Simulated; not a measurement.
A set of 12 reactions (group exchange), with CCSD(T)/CBS values in kJ/mol:

| reaction | ΔE |
| --- | --- |
| `[OH][SnH2][NH][SiH3]` + SiH₄ → `[SiH3][NH][SnH2][SiH3]` + H₂O | 0.7 |
| `BOC(B)O` + `FCBr` → `BC(F)Br` + `BOCO` | -53.2 |
| `[OH][GeH]([F])[CH2]Cl` + `C=CCO` → `[OH][GeH]([OH])[F]` + `C=CCCCl` | -118.6 |
| `CC(=N)O` + `[CH3][AlH2]` → `[CH3][AlH][C](=N)O` + CH₄ | -26.9 |
| `CC(C)OB(F)S` + `C=C(F)C(F)F` → `CC(C)OBS` + `C=C(F)C(F)(F)F` | 164.6 |
| `CC[Se]B(O)O` + `C=CCl` → `C=C[Se]CC` + `OB(O)Cl` | -53.1 |
| `C=C[SiH](Cl)S[SiH2]Cl` + `C=C[SiH](Cl)Cl` → `C=C[SiH](Cl)/C=C\[SiH](Cl)Cl` + `S[SiH2]Cl` | 78.3 |
| `N=CBO` + `CCF` → `N=CBCCF` + H₂O | 152.4 |
| `S[SiH2]BCl` + `NC(O)S[SiH3]` → `[SiH3][SiH2]BCl` + `NC(O)SS` | 127.9 |
| `[BH2][SnH2][C]#C` + `C=CCl` → `BC(=C)Cl` + `C#[C][SnH3]` | -35.1 |
| `[CH3][GaH][O]CO` + `C=C(N)CN` → `C=[C](N)[GaH][CH3]` + `NCOCO` | 134.8 |
| `C[SiH2]CBr` + `C=NC` → `C=NC[SiH2]C` + `CBr` | 5.4 |

Calculated with an electronic-structure code (gas phase, PBE0-D4/def2-TZVP geometries, no zero-point term in ΔE). CCSD(T)/CBS adds triple-zeta CCSD(T) − MP2 to the extrapolated MP2 energy (def2 sets, frozen cores). This one scheme is used for every species. DFT in def2-TZVPP. B3LYP here is the variant with VWN-RPA as its local correlation; programs differ in this. Elements past krypton have def2 core potentials. For Br, Ga, Ge, Se, Sn outer-core shells are correlated without core-valence functions, which leaves a few kJ/mol of doubt a bond. Scalar relativity is left out up to krypton. One conformer a species, not always the lowest. Close contacts that the SMILES don't draw, and that count in the energies: B···O 1.72 Å in `BOC(B)O`; Br···B 2.28 Å in `BC(F)Br`; O···Ga 2.20 Å in `[CH3][GaH][O]CO`.

(1) Give the mean, mean absolute and largest difference (level minus CCSD(T)/CBS, kJ/mol) for: PBE-D4, r2SCAN-D4, PBE0-D4, B3LYP-D4, ωB97M-V, r2SCAN, PBE0, B3LYP, HF/def2-TZVPP, SCS-MP2/def2-TZVPP, CCSD/def2-TZVPP, MP2/def2-QZVPP, SCS-MP2/def2-QZVPP, HF/CBS(def2). (Estimate.)

The largest T1 diagnostic in the set is 0.014, for `N=CBO` (customary mark 0.02).

CCSD(T)/CBS is a level of theory with its own doubt, and the functionals carry their triple-zeta basis error, so these figures describe this set and don't rank the functionals.

Results:

(1) Computed: 
| level | mean | mean absolute | largest |
| --- | --- | --- | --- |
| PBE-D4 | -4.2 | 6.7 | -22.2 |
| r2SCAN-D4 | -1.1 | 3.6 | -8.1 |
| PBE0-D4 | -2.8 | 4.9 | -12.7 |
| B3LYP-D4 | -1.5 | 4.2 | -8.7 |
| ωB97M-V | -0.1 | 2.8 | -6.9 |
| r2SCAN | -0.6 | 4.0 | 8.6 |
| PBE0 | -1.7 | 5.4 | -12.6 |
| B3LYP | 0.1 | 5.4 | 13.5 |
| HF/def2-TZVPP | 4.7 | 7.5 | 19.8 |
| SCS-MP2/def2-TZVPP | 2.0 | 4.8 | 12.0 |
| CCSD/def2-TZVPP | 0.9 | 2.6 | 5.1 |
| MP2/def2-QZVPP | 1.0 | 4.0 | 10.4 |
| SCS-MP2/def2-QZVPP | 2.1 | 4.1 | 10.4 |
| HF/CBS(def2) | 4.7 | 7.7 | 21.3 |

Wall times of runs on species here (3 to 16 atoms): PBE-D4/def2-TZVPP single point (46 runs), 0.25 to 19 s each on 2 to 4 threads, plus one NVIDIA H100 GPU for 7 of the runs; r2SCAN-D4/def2-TZVPP single point (46 runs), 0.45 to 19 s each on 2 to 4 threads, plus one NVIDIA H100 GPU for 7 of the runs; MP2/def2-QZVPP single point (40 runs), 4.6 to 70 s each on 2 to 4 threads, plus one NVIDIA H100 GPU for 7 of the runs; PBE0-D4/def2-TZVP vibrational analysis (34 runs), 0.8 s to 6.7 min each on 2 to 4 threads, plus one NVIDIA H100 GPU for one of the runs. They ran on various AMD EPYC, Arm Neoverse and Intel Xeon processors (where recorded). Some hosts and some GPUs were shared, so the times are rough. The program was a development build.
